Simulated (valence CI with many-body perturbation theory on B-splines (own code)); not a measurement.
The numbers below are computed, except where a source is named.
# From CI to CI+MBPT in Cf⁸⁴⁺

Level of theory: valence CI with perturbative core correlation (CI+MBPT): four valence electrons over a frozen Dirac-Fock core [Ne], radial functions for each j: 11 s, 11 p, 9 d, 7 f, 5 g, 2 h, 1 i, with the one-electron correlation potential Σ1, the two-electron term Σ2, the three-electron term Σ3, Breit, model QED; selected CI, second order for the rest (own B-spline code, finite nucleus).

No measured spectrum was set against this ion. As an estimate, large intervals hold to a few tenths of a per cent, small ones and those within an open d or f shell to about a per cent.

Each rung adds one term. CI alone is the Dirac-Coulomb CI over the frozen core; QED comes last and gives the full result, which names the levels. Energies are above (3s^2 3p1/2^2) J=0 on the same rung, in eV.

Levels are named by their leading jj configuration (3d3/2^4 stands for four electrons in 3d with j = 3/2), which in mixed levels can hold well under half, so a name can repeat and another be missing. Letters in brackets count levels of one name in rising energy.

| Level | CI alone | Σ1 | Σ2 | Σ3 | Breit | QED | Full |
| --- | --- | --- | --- | --- | --- | --- | --- |
| (3s^2 3p1/2 3p3/2) J=1 | 1445.5 | +0.45 | +0.32 | 0.00 | -16.56 | +0.42 | 1430.1 |
| (3s^2 3p1/2 3p3/2) J=2 | 1458.9 | +0.45 | +0.28 | -0.02 | -17.84 | +0.41 | 1442.1 |
| (3s 3p1/2^2 3p3/2) J=2 | 1721.0 | +0.07 | +0.17 | +0.07 | -5.78 | -11.66 | 1703.9 |
| (3s 3p1/2^2 3p3/2) J=1 | 1753.0 | +0.08 | -0.04 | +0.01 | -8.25 | -9.16 | 1735.7 |
| (3s^2 3p1/2 3d3/2) J=2 | 1766.3 | +0.10 | +0.02 | -0.11 | -18.53 | -3.21 | 1744.6 |
| (3s^2 3p1/2 3d3/2) J=1 | 1839.7 | +0.09 | -0.84 | -0.21 | -13.58 | -5.80 | 1819.4 |
| (3s 3p1/2^2 3d3/2) J=1 | 2046.2 | -0.28 | -0.20 | -0.08 | -4.82 | -15.33 | 2025.5 |
| (3s 3p1/2^2 3d3/2) J=2 | 2058.6 | -0.28 | -0.24 | -0.11 | -5.84 | -15.33 | 2036.8 |
| (3s^2 3p1/2 3d5/2) J=2 | 2095.9 | +0.42 | -0.29 | -0.19 | -23.28 | -2.36 | 2070.3 |
| (3s^2 3p1/2 3d5/2) J=3 | 2101.5 | +0.43 | -0.18 | -0.21 | -25.42 | -2.28 | 2073.8 |
| (3s 3p1/2^2 3d5/2) J=3 | 2372.4 | +0.04 | -0.43 | -0.15 | -12.53 | -14.65 | 2344.7 |
| (3s 3p1/2^2 3d5/2) J=2 | 2392.6 | +0.04 | -0.46 | -0.22 | -11.60 | -14.67 | 2365.7 |
| (3s^2 3p3/2^2) J=2 | 2915.3 | +0.90 | +0.59 | -0.03 | -33.08 | +0.70 | 2884.4 |
| (3s^2 3p3/2^2) J=0 | 2942.9 | +0.90 | +0.53 | -0.06 | -31.56 | +0.68 | 2913.3 |
| (3s 3p1/2 3p3/2^2) J=2 [a] | 3148.0 | +0.52 | +0.69 | +0.07 | -21.88 | -11.02 | 3116.4 |
| (3s 3p1/2 3p3/2^2) J=3 | 3179.3 | +0.52 | +0.49 | +0.04 | -24.26 | -11.08 | 3145.0 |
| (3s 3p1/2 3p3/2^2) J=0 | 3186.9 | +0.52 | +0.62 | +0.03 | -22.41 | -9.50 | 3156.1 |
| (3s 3p1/2 3p3/2^2) J=2 [b] | 3208.0 | +0.53 | +0.28 | 0.00 | -27.02 | -7.87 | 3173.9 |
| (3s 3p1/2 3p3/2^2) J=1 [a] | 3211.5 | +0.53 | +0.29 | 0.00 | -25.12 | -8.68 | 3178.5 |
| (3s 3p1/2 3p3/2^2) J=1 [b] | 3232.2 | +0.52 | -0.05 | 0.00 | -21.14 | -11.50 | 3200.0 |
| (3s^2 3p3/2 3d3/2) J=3 | 3267.3 | +0.55 | -0.07 | -0.18 | -34.95 | -3.07 | 3229.6 |
| (3s^2 3p3/2 3d3/2) J=1 | 3281.2 | +0.55 | -0.39 | -0.15 | -29.66 | -5.64 | 3245.9 |
| (3s^2 3p3/2 3d3/2) J=0 | 3280.3 | +0.55 | -0.26 | -0.16 | -29.69 | -4.76 | 3246.0 |
| (3s^2 3p3/2 3d3/2) J=2 | 3284.4 | +0.54 | -0.52 | -0.15 | -28.78 | -6.91 | 3248.6 |
| (3s 3p1/2 3p3/2 3d3/2) J=2 [a] | 3451.0 | +0.17 | +0.49 | +0.01 | -21.06 | -15.45 | 3415.1 |
| (3s 3p1/2 3p3/2 3d3/2) J=0 | 3456.5 | +0.17 | +0.53 | -0.01 | -20.11 | -15.06 | 3422.0 |
| (3s 3p1/2 3p3/2 3d3/2) J=1 [a] | 3460.9 | +0.17 | +0.43 | -0.03 | -21.54 | -14.93 | 3424.9 |
| (3s 3p1/2 3p3/2 3d3/2) J=3 [a] | 3471.8 | +0.17 | +0.38 | -0.04 | -23.99 | -14.91 | 3433.4 |
| (3p1/2^2 3p3/2^2) J=2 | 3493.1 | +0.16 | -0.04 | +0.02 | -16.54 | -19.20 | 3457.5 |
| (3s 3p1/2 3p3/2 3d3/2) J=4 | 3499.5 | +0.17 | +0.28 | -0.08 | -26.31 | -14.89 | 3458.6 |
| (3s 3p1/2 3p3/2 3d3/2) J=2 [b] | 3514.5 | +0.17 | -0.01 | -0.07 | -24.99 | -13.48 | 3476.1 |

The middle columns are the shifts that each term adds.

Task: How does the ionisation energy move along the ladder, and which term matters most?

Result: CI alone 13481, + Σ1 13483, + Σ2 13483, + Σ3 13483, + Breit 13453, + QED 13450 eV. The largest step is Breit, -30 eV. NIST lists 13450 ± 200 eV (theoretical).

The calculation behind this took 3.1 min on one thread of Intel Xeon 6975P-C (Granite Rapids). The host was shared, so the time is rough.
